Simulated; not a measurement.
Reactions of `N#COC=O`.

Isolated molecules relaxed with PBE0-D4/def2-TZVP; ΔE leaves out vibrations. CCSD(T)/CBS adds triple-zeta CCSD(T) − MP2 to the extrapolated MP2 energy (def2 sets, frozen cores). This one scheme is used for every species, atoms too. DFT in def2-TZVPP. Open shells (•) are unrestricted, without spin–orbit coupling. Spin–orbit coupling would lower the free atoms: a little for C, O. def2 core potentials past Kr. For In outer-core shells are correlated without core-valence functions, so the limit isn't a true one: a few kJ/mol of doubt a bond, and 10 to 20 or more in all where bonds break to atoms. Each species was taken in one conformer, which may not be the lowest.

```json
{"reaction": "`N#COC=O` + `NC(F)[SiH3]` → `O=CNC(F)[SiH3]` + `N#CO`", "B2PLYP (kcal/mol)": "-8.3", "PBE-D4 (kcal/mol)": "-9.2", "CCSD(T)/CBS(def2) (kcal/mol)": "-8.7"}
{"reaction": "`N#COC=O` + CH₃OH → `COC#N` + `O=CO`", "B2PLYP (kcal/mol)": "-13.4", "PBE-D4 (kcal/mol)": "-13.3", "CCSD(T)/CBS(def2) (kcal/mol)": "-12.6"}
{"reaction": "`N#COC=O` + `[F][InH][F]` → `N#[C][In]([F])[F]` + `O=CO`", "B2PLYP (kcal/mol)": "-30.1", "PBE-D4 (kcal/mol)": "-25.6", "CCSD(T)/CBS(def2) (kcal/mol)": "-32.5"}
{"reaction": "`N#COC=O` → 2 C• + H• + N• + 2 O•", "B2PLYP (kcal/mol)": "667.5", "PBE-D4 (kcal/mol)": "715.0", "CCSD(T)/CBS(def2) (kcal/mol)": "667.3"}
{"reaction": "`N#COC=O` + `OC(F)[SiH3]` → `O=COC(F)[SiH3]` + `N#CO`", "B2PLYP (kcal/mol)": "-6.4", "PBE-D4 (kcal/mol)": "-6.5", "CCSD(T)/CBS(def2) (kcal/mol)": "-6.8"}
```

Largest T1 diagnostic: 0.017, for `N#[C][In]([F])[F]`.

Wall-clock times of runs on species here (4 to 12 atoms): PBE-D4/def2-TZVPP single point (11 runs), 0.85 to 3.3 s each on 2 to 4 threads; PBE0-D4/def2-TZVP vibrational analysis (9 runs), 22 s to 2.5 min each on 2 threads. They ran on various AMD EPYC, Arm Neoverse and Intel Xeon processors (where recorded). Some hosts were shared, and the program was a development build.
